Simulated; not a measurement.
Species: B. Configuration: 1s1 2s2 2p2 (not the ground configuration). Method: Dirac Kohn-Sham, PBE, spin-unpolarised, spherical densities, finite nucleus; open shells fill j = l - 1/2 first; Fermi nuclear charge, rms radius 2.406 fm; computed with a radial shooting solver on a logarithmic mesh with Libxc functionals.

Normalised radial functions P(r) = r R(r) (large component), r in bohr:

```
   r/bohr * 2p1/2, o 2p3/2 (the largest magnitude, 0.72, reaches the edge; | marks zero, & curves that meet)
  0.01521 &
  0.01687 &
  0.01857 &
  0.02061 &
  0.02287 &
  0.02537 &
  0.02815 &
  0.03124 &
  0.03466 &
  0.03846 |&
  0.04268 |&
  0.04736 |&
  0.05213 |&
  0.05784 |&
  0.06418 | &
  0.07122 | &
  0.07902 | &
  0.08768 |  &
  0.09729 |  &
    0.108 |   &
   0.1198 |    &
   0.1329 |    &
   0.1475 |      &
   0.1623 |       &
   0.1801 |        &
   0.1999 |          &
   0.2218 |           &
   0.2461 |             &
   0.2731 |                &
    0.303 |                  &
   0.3362 |                     &
   0.3731 |                        &
   0.4139 |                           &
   0.4556 |                              &
   0.5056 |                                  &
    0.561 |                                     &
   0.6225 |                                         &
   0.6907 |                                            &
   0.7664 |                                               &
   0.8504 |                                                  &
   0.9436 |                                                    &
    1.047 |                                                     &
    1.162 |                                                      &
    1.289 |                                                      &
    1.419 |                                                     &
    1.575 |                                                   &
    1.747 |                                                &
    1.939 |                                             &
    2.151 |                                         &
    2.387 |                                    &
    2.648 |                                &
    2.939 |                           &
    3.261 |                      &
    3.618 |                  &
    3.983 |              &
    4.419 |           &
    4.904 |        &
    5.441 |     &
    6.037 |   &
    6.699 |  &
```

2p1/2: eigenvalue -5.849 eV, 0 radial nodes, <r> = 1.76 bohr, 90 % of the charge inside 3.04 bohr. 2p3/2 (empty): eigenvalue -5.841 eV, 0 radial nodes, <r> = 1.76 bohr, 90 % of the charge inside 3.04 bohr.

The run behind this took 0.07 s of wall time on one thread (processor not recorded).
